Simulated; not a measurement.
Species: Cm IV. Configuration: [Hg] 5f7.5 6p5.5 (fractional occupations, a model configuration). Method: scalar-relativistic Kohn-Sham, SCAN, spin-polarised, spherical densities, finite nucleus; open shells are filled with parallel spins first (spin-orbit coupling, left out, can overturn this in heavy ions); meta-GGA in the generalised Kohn-Sham scheme; Fermi nuclear charge, rms radius 5.8153 fm; computed with a radial shooting solver on a logarithmic mesh with Libxc functionals.

Unscreened Slater integrals over Kohn-Sham orbitals (hartree). They are taken over the spin-up orbitals.

\begin{tabular}{lr}
integral & value \\ \hline
F0(5f,5f) & 0.75860 \\
F2(5f,5f) & 0.37590 \\
F4(5f,5f) & 0.24468 \\
F6(5f,5f) & 0.17931 \\
F0(5f,6p) & 0.61021 \\
F2(5f,6p) & 0.27359 \\
G2(5f,6p) & 0.18349 \\
G4(5f,6p) & 0.13514 \\
F0(5f,6s) & 0.69939 \\
G3(5f,6s) & 0.22329 \\
F0(6p,6p) & 0.54350 \\
F2(6p,6p) & 0.29956 \\
F0(6p,6s) & 0.59257 \\
G1(6p,6s) & 0.36959 \\
F0(6s,6s) & 0.66585 \\
\end{tabular}

Derived for the open shells (J is the average intra-shell exchange parameter used in DFT+U). 5f: F4/F2 = 0.651, F6/F2 = 0.477, J = (286 F2 + 195 F4 + 250 F6)/6435 = 0.03109 hartree. 6p: J = F2/5 = 0.05991 hartree.

The calculation behind this took 0.37 s of wall time on one thread (processor not recorded).
